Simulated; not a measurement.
Reactions of `Cl[SiH2]Br`.

Computed with an electronic-structure code on PBE0-D4/def2-TZVP structures; ΔE is electronic, products minus reactants. CCSD(T)/CBS is the MP2 limit (def2-TZVPP, def2-QZVPP) plus CCSD(T) − MP2 in def2-TZVPP, frozen cores. This one scheme is used for every species, atoms too. DFT in def2-TZVPP. No spin–orbit coupling; open shells (•) take unrestricted orbitals. Spin–orbit coupling would lower the free atoms: a little for Cl, Si; clearly for Br. For Br outer-core shells are correlated without core-valence functions, so the limit isn't a true one: a few kJ/mol of doubt a bond, and 10 to 20 or more in all where bonds break to atoms. Scalar relativity is left out up to krypton. One conformer a species, not always the lowest.

```json
{"reaction": "`Cl[SiH2]Br` + `CCO` → `CCO[SiH2]Cl` + HBr", "ωB97M-V (kJ/mol)": "-15", "HF/CBS(def2) (kJ/mol)": "-22", "PBE0-D4 (kJ/mol)": "-8", "CCSD(T)/CBS(def2) (kJ/mol)": "-14"}
{"reaction": "`Cl[SiH2]Br` + `O[SiH3]` → `O[SiH2][SiH2]Br` + HCl", "ωB97M-V (kJ/mol)": "101", "HF/CBS(def2) (kJ/mol)": "117", "PBE0-D4 (kJ/mol)": "86", "CCSD(T)/CBS(def2) (kJ/mol)": "97"}
{"reaction": "`Cl[SiH2]Br` → HBr + `[SiH]Cl`", "ωB97M-V (kJ/mol)": "281", "HF/CBS(def2) (kJ/mol)": "283", "PBE0-D4 (kJ/mol)": "296", "CCSD(T)/CBS(def2) (kJ/mol)": "290"}
{"reaction": "`Cl[SiH2]Br` → HCl + `[SiH]Br`", "ωB97M-V (kJ/mol)": "281", "HF/CBS(def2) (kJ/mol)": "282", "PBE0-D4 (kJ/mol)": "292", "CCSD(T)/CBS(def2) (kJ/mol)": "286"}
{"reaction": "`Cl[SiH2]Br` + `S[SiH](Cl)Cl` → `Cl[SiH2]S[SiH](Cl)Cl` + HBr", "ωB97M-V (kJ/mol)": "28", "HF/CBS(def2) (kJ/mol)": "46", "PBE0-D4 (kJ/mol)": "24", "CCSD(T)/CBS(def2) (kJ/mol)": "28"}
{"reaction": "`Cl[SiH2]Br` + CH₃NH₂ → `CN[SiH2]Cl` + HBr", "ωB97M-V (kJ/mol)": "24", "HF/CBS(def2) (kJ/mol)": "27", "PBE0-D4 (kJ/mol)": "28", "CCSD(T)/CBS(def2) (kJ/mol)": "26"}
{"reaction": "`Cl[SiH2]Br` + `N[SiH2][SiH3]` → `[SiH3][SiH2]N[SiH2]Cl` + HBr", "ωB97M-V (kJ/mol)": "18", "HF/CBS(def2) (kJ/mol)": "26", "PBE0-D4 (kJ/mol)": "21", "CCSD(T)/CBS(def2) (kJ/mol)": "18"}
{"reaction": "`Cl[SiH2]Br` → Br• + Cl• + 2 H• + Si•", "ωB97M-V (kJ/mol)": "1429", "HF/CBS(def2) (kJ/mol)": "1087", "PBE0-D4 (kJ/mol)": "1416", "CCSD(T)/CBS(def2) (kJ/mol)": "1440"}
{"reaction": "`Cl[SiH2]Br` + `BO` → `BO[SiH2]Br` + HCl", "ωB97M-V (kJ/mol)": "8", "HF/CBS(def2) (kJ/mol)": "-5", "PBE0-D4 (kJ/mol)": "14", "CCSD(T)/CBS(def2) (kJ/mol)": "5"}
{"reaction": "`Cl[SiH2]Br` + `[OH][AlH2]` → `[AlH2][O][SiH2]Br` + HCl", "ωB97M-V (kJ/mol)": "-27", "HF/CBS(def2) (kJ/mol)": "-46", "PBE0-D4 (kJ/mol)": "-22", "CCSD(T)/CBS(def2) (kJ/mol)": "-30"}
```

Largest T1 diagnostic: 0.014, for `BO`.

Wall-clock times of runs on species here (2 to 13 atoms): PBE0-D4/def2-TZVPP single point (19 runs), 0.2 to 8.5 s each on 2 to 4 threads, plus one NVIDIA H100 GPU for one of the runs; wB97M-V/def2-TZVPP single point (19 runs), 0.8 to 22 s each on 2 to 4 threads, plus one NVIDIA H100 GPU for one of the runs; MP2/def2-QZVPP single point (12 runs), 4.3 to 43 s each on 2 to 4 threads, plus one NVIDIA H100 GPU for one of the runs; PBE0-D4/def2-TZVP vibrational analysis (16 runs), 1.5 s to 6.3 min each on 2 to 4 threads. They ran on various AMD EPYC, Arm Neoverse and Intel Xeon processors (where recorded). Some hosts and some GPUs were shared, and the program was a development build.
